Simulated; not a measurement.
Born–Oppenheimer molecular dynamics of F2H5W (8 atoms, charge 0, multiplicity 2). It starts at the highest image of a converged band. Of that band: The profile has 3 maxima (images 1, 4, 6) with wells between them (images 2, 5): this band takes more than one step, which may be the mechanism or a detour left from its start path. A vibrational analysis at the climbing image gives one clearly imaginary mode, 863i cm⁻¹: a first-order saddle point.

The calculation used UKS B3LYP-D4/def2-SVP.

```yaml
ensemble: NVE (velocity Verlet)
time_step: 0.5 fs
steps_asked: 173
starting_velocities_drawn_for: 100 K
seed: 9060
```

First frame:

```xyz
8
Properties=species:S:1:pos:R:3
W 0.374 -0.096 0.182
H -0.852 0.084 1.739
F 2.193 -0.071 0.518
H -0.392 1.357 -0.172
H -1.298 -0.373 0.987
H -0.135 -1.514 -0.588
H 0.097 0.084 -1.483
F 0.144 0.530 2.256
```

Question: What does the run give?

Answer: The run went to its last step.

* steps done: 173
* time covered: 86.5 fs
* mean temperature over the second half: 408 K
* spread of the potential energy over the second half: 8.5 meV per atom
* mean potential energy of the second half above the start: -29.9 meV per atom

The conserved energy stayed within 0.03 meV per atom of its start (net change -0.0015 meV per atom), so the integration is sound. The kinetic energy rose, since the run started high on the potential surface and went downhill. It ends in pieces (FH + FH4W), so much of that is their flight and rotation, not heat. A run of 0.086 ps of so small a system gives no equilibrium averages.

Question: What happens to the structure?

Answer: Between its relaxed ends the band would form H2–F8 and break W1–H2, H2–H5. These pairs go: H2–F8 1.21 → 0.94 Å, W1–H2 1.99 → 3.62 Å, H2–H5 0.99 → 3.47 Å. In the last frame they stand as after the step (other bonds may differ from the relaxed reactants and products). Also parted: W1–F8 2.18 → 3.21 Å. It ends as FH + FH4W. Pairs count as bonded within 1.25 times the sum of covalent radii (0.12 Å more for H–H). This is one draw of velocities; another would differ in detail.

Question: How do temperature and energy run in time?

Answer: 
```
time (fs)  T (K)  potential energy less start (eV)  conserved less start (meV/atom)
        0    100                             0.000                             0.00
      2.5     95                             0.004                             0.01
        5     97                             0.002                             0.01
      7.5    123                            -0.018                             0.00
       10    159                            -0.046                             0.00
     12.5    195                            -0.074                             0.00
       15    247                            -0.114                             0.00
     17.5    298                            -0.154                             0.00
       20    359                            -0.201                            -0.01
     22.5    396                            -0.229                             0.00
       25    431                            -0.257                            -0.01
     27.5    466                            -0.283                             0.01
       30    512                            -0.320                            -0.02
     32.5    520                            -0.325                             0.00
       35    533                            -0.336                             0.00
     37.5    553                            -0.352                            -0.02
       40    541                            -0.342                             0.00
     42.5    529                            -0.333                            -0.01
       45    527                            -0.331                             0.00
     47.5    530                            -0.333                            -0.02
       50    501                            -0.311                             0.00
     52.5    486                            -0.300                             0.01
       55    485                            -0.299                            -0.03
     57.5    444                            -0.267                             0.01
       60    427                            -0.253                             0.00
     62.5    436                            -0.260                            -0.01
       65    424                            -0.251                             0.00
     67.5    415                            -0.245                            -0.01
       70    416                            -0.245                            -0.01
     72.5    395                            -0.229                            -0.01
       75    346                            -0.191                            -0.01
     77.5    309                            -0.162                             0.01
       80    299                            -0.155                            -0.02
     82.5    262                            -0.125                             0.00
       85    246                            -0.113                             0.01
```

Run time: 9.9 min on 2 threads of Arm Neoverse V1 (shared host), peak memory 0.22 GiB.
